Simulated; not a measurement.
Reactions of C2H7FOSi, SMILES `COC[SiH2]F`.

Isolated molecules relaxed with PBE0-D4/def2-TZVP; ΔE leaves out vibrations. CCSD(T)/CBS is the MP2 limit (def2-TZVPP, def2-QZVPP) plus CCSD(T) − MP2 in def2-TZVPP, frozen cores. This one scheme is used for every species. Functionals use def2-TZVPP. def2 core potentials past Kr. For Te outer-core shells are correlated without core-valence functions, which leaves a few kJ/mol of doubt a bond. Each species was taken in one conformer, which may not be the lowest.

| reaction | CCSD(T)/CBS(def2) (kcal/mol) |
| --- | --- |
| `COC[SiH2]F` + `[SiH]S` → `CS[SiH]` + `OC[SiH2]F` | ? |
| `COC[SiH2]F` + H₂Te → `F[SiH2][TeH]` + `COC` | -19.5 |
| `COC[SiH2]F` + `N=C=O` → `O=C=N[SiH2]F` + `COC` | -29.3 |
| `COC[SiH2]F` + `BC(=C)S` → `BC(=C)S[SiH2]F` + `COC` | -19.3 |
| `COC[SiH2]F` + `BB` → `BB[SiH2]F` + `COC` | ? |
| `COC[SiH2]F` + `O=CO` → `COCOC=O` + `F[SiH3]` | ? |
| `COC[SiH2]F` + `B[SiH2]N` → `B[SiH2]N[SiH2]F` + `COC` | -23.3 |
| `COC[SiH2]F` + H₂Te → `F[SiH2]C[TeH]` + CH₃OH | -18.8 |
| `COC[SiH2]F` + `S[SiH2]Cl` → `F[SiH2]S[SiH2]Cl` + `COC` | -21.8 |
| `COC[SiH2]F` + `NC1(O)C=N1` → `CNC1(O)C=N1` + `OC[SiH2]F` | -3.3 |

(1) Fill in the missing values. (Estimate.)

Largest T1 diagnostic: 0.018, for `N=C=O`.

Results:

(1) The program gave: `COC[SiH2]F` + `[SiH]S` → `CS[SiH]` + `OC[SiH2]F`: -9.6 kcal/mol; `COC[SiH2]F` + `BB` → `BB[SiH2]F` + `COC`: -3.6 kcal/mol; `COC[SiH2]F` + `O=CO` → `COCOC=O` + `F[SiH3]`: +7.7 kcal/mol.

Wall times of runs on species here (3 to 12 atoms): PBE0-D4/def2-TZVPP single point (24 runs), 0.25 to 7 s each; PBE0-D4/def2-TZVP vibrational analysis (19 runs), 1.5 s to 3.2 min each. They ran on 2 to 4 threads of various AMD EPYC, Arm Neoverse and Intel Xeon processors (where recorded). Some hosts were shared with other jobs. The program was a development build.
